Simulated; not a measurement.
Values are calculated unless marked as measured or tabulated.
Pa41+, 50 electrons, occupied as [Kr] 4d10 4f4.

Code: a radial shooting solver on a logarithmic mesh with Libxc functionals. Model: non-relativistic Kohn-Sham, TPSS, spin-polarised, spherical densities, point nucleus; open shells are filled with parallel spins first (spin-orbit coupling, left out, can overturn this in heavy ions); meta-GGA in the generalised Kohn-Sham scheme; relativity is left out, which matters for an element this heavy.

Energy parts (eV):
| part | energy |
|---|---|
| total | -653548.25 |
| kinetic | 653465.61 |
| electron-nucleus | -1462522.79 |
| Hartree | 165275.49 |
| exchange-correlation | -9766.57 |

Orbitals (lengths in bohr, moments of r in powers of bohr; <r^-3> diverges for s and p1/2; r(90%) holds 90 % of the orbital's charge):
orbital  occ.  eigenvalue (eV)      <r>  r(90%)  <r^-3>
1s up       1        -99913.73  0.01661  0.0295       -
1s down     1        -99913.75  0.01661  0.0295       -
2s up       1        -18659.77  0.06957   0.106       -
2s down     1        -18659.51  0.06957   0.106       -
2p up       3        -18095.34  0.05869  0.0946   27170
2p down     3        -18095.17  0.05869  0.0946   27180
3s up       1        -5902.776   0.1722   0.250       -
3s down     1        -5894.774   0.1721   0.250       -
3p up       3        -5632.512   0.1634   0.242    6219
3p down     3        -5625.245   0.1632   0.242    6234
3d up       5        -5131.573   0.1417   0.218    1126
3d down     5        -5126.266   0.1415   0.217    1128
4s up       1        -2536.772   0.3493   0.493       -
4s down     1        -2529.121   0.3497   0.494       -
4p up       3        -2411.920   0.3461   0.494    1857
4p down     3        -2403.985   0.3467   0.494    1846
4d up       5        -2184.662   0.3358   0.489   320.1
4d down     5        -2175.898   0.3365   0.490   317.8
4f up       4        -1889.045   0.3087   0.461   87.48
4f down     0        -1878.088   0.3095   0.463   87.15

The highest occupied level is 4f up at -1889.0 eV. The electron density at the nucleus is 5.436e+05 e/bohr^3. For comparison, the ionisation energy in NIST's Atomic Spectra Database is 1910 eV (theoretical). In exact Kohn-Sham theory the highest level is minus the ionisation energy, but local and semilocal functionals leave it too shallow, through self-interaction and a potential that decays too fast; potentials with the right tail come closer. Spin moment in Bohr magnetons: 4. The density falls to 0.001 e/bohr^3 at r = 0.98 bohr. Virial ratio -V/T = 2.00013. Summed over all electrons, <r^2> = 3.333 bohr^2, which gives a Langevin (diamagnetic) susceptibility term of -2.64 x 10^-6 cm^3/mol. The spin density at the nucleus is -7.33 e/bohr^3 (1s 0.01, 2s -1.77, 3s -15.94, 4s 10.37).

Cost: the run behind this took 0.2 s on one thread (processor not recorded).
